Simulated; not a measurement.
A set of 12 reactions (redistribution), with CCSD(T)/CBS values in kJ/mol:

| reaction | ΔE |
| --- | --- |
| `C[Se][SnH3]` + `CCBCN` → `CC[BH][SnH3]` + `C[Se]CN` | 110.2 |
| `O[SiH](O)[Si](F)(F)F` + `O=CB(F)F` → `FB(F)[Si](F)(F)F` + `O=C[SiH](O)O` | 2.5 |
| `F[SiH2][AlH2]` + `C[Se][GeH3]` → `F[SiH2][AlH][GeH3]` + `C[SeH]` | 22.7 |
| `[GeH3][O][GeH3]` + `C[CH2][Ge][F]` → `[F][GeH2][O][GeH3]` + `C[CH2][GeH]` | 44.4 |
| `C[SiH2]OC(C)=O` + `O=C[O][GeH3]` → `CC(=O)O[SiH3]` + `[CH3][GeH2][O]C=O` | 6.4 |
| `[NH2][Zn][SH]` + `C[S][GeH3]` → `C[S][Zn][SH]` + `[NH2][GeH3]` | -21.8 |
| `Cl[Si](Cl)(Cl)I` + `BNC` → `CN[Si](Cl)(Cl)Cl` + `BI` | 82.9 |
| `C#C[Si](C)(Cl)Cl` + `CCBCN` → `C[Si](N)(Cl)Cl` + `C#CCBCC` | -95.5 |
| `C/C(O)=[N]\[AlH2]` + `[SiH3][AlH][S][SiH3]` → `[AlH2][S][AlH][SiH3]` + `C/C(O)=N\[SiH3]` | -21.6 |
| `OCN[SiH3]` + `[CH3][GaH][CH]=O` → `C[SiH2]NCO` + `O=[CH][GaH2]` | -7.0 |
| `C=N[SiH2]N1BC1` + `C[SiH2]O` → `C=N[SiH2][SiH2]O` + `CN1BC1` | 151.5 |
| `[BH2][GeH2][CH]=O` + `CC(=O)[SeH]` → `O=[CH][GeH2][SeH]` + `BC(C)=O` | -75.6 |

Gas-phase electronic energies from the program, PBE0-D4/def2-TZVP geometries. CCSD(T)/CBS is the MP2 limit (def2-TZVPP, def2-QZVPP) plus CCSD(T) − MP2 in def2-TZVPP, frozen cores. This one scheme is used for every species. Double bonds are as drawn, so ΔE can hold a change between cis and trans. DFT in def2-TZVPP. B3LYP here is the variant with VWN-RPA as its local correlation; programs differ in this. def2 core potentials past Kr. For Ga, Ge, I, Se, Sn outer-core shells are correlated without core-valence functions, which leaves a few kJ/mol of doubt a bond. Scalar relativity is left out up to krypton. Each species was taken in one conformer, which may not be the lowest. Close contacts that the SMILES don't draw, and that count in the energies: H···Al 2.01 Å in `[AlH2][S][AlH][SiH3]`; O···B 1.75 Å in `BC(C)=O`.

Q: Give the mean, mean absolute and largest difference (level minus CCSD(T)/CBS, kJ/mol) for: r2SCAN-D4, B3LYP-D4, B2PLYP, r2SCAN, PBE0, B3LYP, HF/def2-TZVPP, MP2/def2-TZVPP, SCS-MP2/def2-TZVPP, CCSD(T)/def2-TZVPP, HF/def2-QZVPP, SCS-MP2/def2-QZVPP, HF/CBS(def2), CCSD/CBS(def2). (Best estimate.)

A: The calculation gave: 
| level | mean | mean absolute | largest |
| --- | --- | --- | --- |
| r2SCAN-D4 | -0.9 | 3.4 | -7.3 |
| B3LYP-D4 | 1.1 | 3.7 | -9.6 |
| B2PLYP | 0.8 | 1.9 | 8.8 |
| r2SCAN | -0.8 | 3.4 | -7.4 |
| PBE0 | -2.1 | 4.8 | -20.8 |
| B3LYP | 1.4 | 4.0 | 12.9 |
| HF/def2-TZVPP | 2.0 | 9.8 | 15.8 |
| MP2/def2-TZVPP | -0.3 | 4.2 | 7.8 |
| SCS-MP2/def2-TZVPP | 0.4 | 3.7 | 7.6 |
| CCSD(T)/def2-TZVPP | -1.6 | 2.7 | -8.4 |
| HF/def2-QZVPP | 2.2 | 10.1 | 16.8 |
| SCS-MP2/def2-QZVPP | 1.2 | 2.5 | 8.1 |
| HF/CBS(def2) | 2.2 | 10.1 | 17.0 |
| CCSD/CBS(def2) | 0.5 | 1.4 | 3.3 |

The largest T1 diagnostic in the set is 0.017, for `BC(C)=O` (customary mark 0.02).

CCSD(T)/CBS is a level of theory with its own doubt, and the functionals carry their triple-zeta basis error, so these figures describe this set and don't rank the functionals.

Wall-clock times of runs on species here (4 to 15 atoms): PBE0-D4/def2-TZVPP single point (47 runs), 0.55 to 16 s each on 2 to 8 threads, plus one NVIDIA H100 GPU for 2 of the runs; B3LYP-D4/def2-TZVPP single point (47 runs), 0.75 to 26 s each on 2 to 8 threads, plus one NVIDIA H100 GPU for 2 of the runs; CCSD(T)/def2-QZVPP single point (2 runs), 12 to 15 s each on 2 to 4 threads, plus one NVIDIA H100 GPU for one of the runs; MP2/def2-QZVPP single point (43 runs), 4.5 to 96 s each on 2 to 8 threads, plus one NVIDIA H100 GPU for 2 of the runs; PBE0-D4/def2-TZVP vibrational analysis (34 runs), 7.5 s to 4.4 min each on 2 to 8 threads; CCSD(T)/def2-TZVPP single point (45 runs), 2.2 s to 20 min each on 2 to 8 threads, plus one NVIDIA H100 GPU for 2 of the runs. They ran on various AMD EPYC, Arm Neoverse and Intel Xeon processors (where recorded). Some hosts and some GPUs were shared, so the times are rough. The program was a development build.
